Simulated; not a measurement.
Reactions of `C[SiH](C)CCl`.

Program: an electronic-structure code. Geometries: PBE0-D4/def2-TZVP. ΔE: electronic, gas phase. CBS: MP2 limit from def2 TZ/QZ plus the TZ coupled-cluster correction, frozen cores. This one scheme is used for every species. Functionals use def2-TZVPP. B3LYP here is the variant with VWN-RPA as its local correlation; programs differ in this. Elements past krypton have def2 core potentials. For Br, I outer-core shells are correlated without core-valence functions, which leaves a few kJ/mol of doubt a bond. Scalar relativity is left out up to krypton. One conformer a species, not always the lowest. Close contacts that the SMILES don't draw, and that count in the energies: Cl···Al 2.57 Å in `O[Si](F)([AlH2])CCl`.

| reaction | ωB97M-V (kJ/mol) | B3LYP-D4 (kJ/mol) | HF/CBS(def2) (kJ/mol) | CCSD(T)/CBS(def2) (kJ/mol) |
| --- | --- | --- | --- | --- |
| `C[SiH](C)CCl` + `O[SiH2]S[SiH2]Cl` → `C[SiH](C)S[SiH2]Cl` + `O[SiH2]CCl` | 0 | -1 | 1 | -1 |
| `C[SiH](C)CCl` + `[SiH3]OCI` → `C[SiH](C)I` + `[SiH3]OCCCl` | -113 | -103 | -136 | -113 |
| `C[SiH](C)CCl` + `C#N` → `C[SiH](C)C#N` + `CCl` | -54 | -56 | -72 | -54 |
| `C[SiH](C)CCl` + `O[SiH](F)[AlH2]` → `O[Si](F)([AlH2])CCl` + `C[SiH2]C` | -29 | -22 | -10 | -24 |
| `C[SiH](C)CCl` + `B[CH2][AlH][CH3]` → `B[SiH](C)C` + `[CH3][AlH][CH2]CCl` | 120 | 113 | 99 | 113 |
| `C[SiH](C)CCl` + HBr → `C[SiH](C)Br` + `CCl` | -108 | -107 | -126 | -110 |
| `C[SiH](C)CCl` + `CCN(C)C` → `CN(C)[SiH](C)C` + `CCCCl` | -73 | -75 | -82 | -73 |
| `C[SiH](C)CCl` + CH₃SH → `C[SiH](S)CCl` + `CC` | -70 | -71 | -72 | -72 |
| `C[SiH](C)CCl` + `FB1CC1Cl` → `C[SiH](Cl)CCl` + `CC1CB1F` | -131 | -128 | -143 | -133 |
| `C[SiH](C)CCl` + `[CH3][AlH][Cl]` → `C[SiH](C)[AlH][Cl]` + `CCCl` | 49 | 39 | 35 | 40 |

Largest T1 diagnostic: 0.014, for `C#N`.

Wall times of runs on species here (2 to 19 atoms): PBE0-D4/def2-TZVPP single point (30 runs), 0.3 to 12 s each on 2 to 4 threads, plus one NVIDIA H100 GPU for 2 of the runs; CCSD(T)/def2-TZVPP single point (30 runs), 0.6 s to 7.6 min each on 2 to 4 threads, plus one NVIDIA H100 GPU for 4 of the runs. They ran on various AMD EPYC, Arm Neoverse and Intel Xeon processors (where recorded). Some hosts and some GPUs were shared, and the program was a development build.
